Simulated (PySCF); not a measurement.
This PySCF input asks for the NMR shieldings of SMILES C[C@@H]([GeH3])C(=O)OC=O, C₄H₈GeO₃; the geometry comes from GFN2-xTB.

```python
import basis_set_exchange as bse
import numpy as np
from pyscf import gto, dft
from pyscf.prop import nmr

atoms = """
C    -1.264466   -1.475052   -0.915019
C    -0.475378   -0.208342   -0.630279
Ge   -1.395232    1.066090    0.610825
C     0.802641   -0.485189    0.054304
O     1.236351   -1.519915    0.441560
O     1.428102    0.753099    0.327263
C     2.748967    0.857336    0.556332
O     3.579280    0.031303    0.379047
H    -2.216375   -1.225309   -1.380473
H    -0.708583   -2.134668   -1.578654
H    -1.456608   -2.013420    0.010941
H    -0.262698    0.336921   -1.552700
H    -0.843307    2.445617    0.481287
H    -1.270151    0.609019    2.025643
H    -2.851213    1.084069    0.251903
H     2.941073    1.887384    0.906609
"""
names = dict.fromkeys(["C", "Ge", "O", "H"], "pcSseg-1")
basis = {el: gto.basis.parse(bse.get_basis(n, elements=[el], fmt="nwchem")) for el, n in names.items()}
mol = gto.M(atom=atoms, basis=basis, charge=0, verbose=0)
mf = dft.RKS(mol, xc="PBE0")
mf.grids.level = 2
mf.grids.alignment = dft.numint.BLKSIZE   # the property module wants whole blocks of grid points
mf.conv_tol = 1e-9
mf.kernel()

calc = nmr.RKS(mf)   # GIAO
C = mf.mo_coeff
Co = C[:, mf.mo_occ > 0]
resp = mf.gen_response(singlet=True, hermi=2)
def vind(x):   # induced exchange potential for any number of trial vectors
    d = np.einsum("pi,xij,qj->xpq", C, 2 * x.reshape(-1, C.shape[1], Co.shape[1]), Co, optimize=True)
    return np.einsum("xpq,pi,qj->xij", resp(d - d.transpose(0, 2, 1)), C, Co, optimize=True).ravel()
mo1, _ = nmr.rhf.solve_mo1(calc, with_cphf=vind)
sigma = calc.kernel(mo1)
for i, s in enumerate(sigma):   # ppm
    w = np.linalg.eigvalsh((s + s.T) / 2)
    print("%2d %-2s iso %8.1f  s11 %8.1f  s22 %8.1f  s33 %8.1f" % (i, mol.atom_pure_symbol(i), w.mean(), *w))
```

**Question.** What does it print?

**Answer.** 
```
 0 C  iso    173.1  s11    162.4  s22    171.3  s33    185.4
 1 C  iso    157.3  s11    137.8  s22    150.2  s33    184.0
 2 Ge iso   1517.7  s11   1410.8  s22   1476.0  s33   1666.2
 3 C  iso     10.8  s11   -116.5  s22     51.7  s33     97.2
 4 O  iso   -144.3  s11   -480.8  s22   -247.4  s33    295.4
 5 O  iso     13.9  s11   -195.4  s22     90.2  s33    146.8
 6 C  iso     28.0  s11    -86.1  s22     71.6  s33     98.4
 7 O  iso   -149.1  s11   -485.9  s22   -256.7  s33    295.4
 8 H  iso     30.6  s11     25.3  s22     29.1  s33     37.5
 9 H  iso     30.0  s11     25.0  s22     27.2  s33     37.7
10 H  iso     30.3  s11     26.3  s22     28.5  s33     36.0
11 H  iso     29.1  s11     25.2  s22     28.4  s33     33.7
12 H  iso     27.6  s11     20.7  s22     23.0  s33     38.9
13 H  iso     28.0  s11     21.8  s22     23.5  s33     38.7
14 H  iso     28.1  s11     21.1  s22     23.4  s33     39.7
15 H  iso     23.7  s11     18.7  s22     24.6  s33     27.8
```

These numbers come from an equivalent density-fitted implementation of the same equations, which agrees with the script to about 0.01 ppm for H and up to a few tenths of a ppm for heavy atoms, so last digits may differ.

Relativistic effects, spin–orbit coupling among them, are left out; they matter for Ge and for the light atoms bonded to it.

Size and cost of the density-fitted run: 200 basis functions, 28 s wall time on 1 thread of an Arm Neoverse V2, shared host; peak memory 1 GiB.
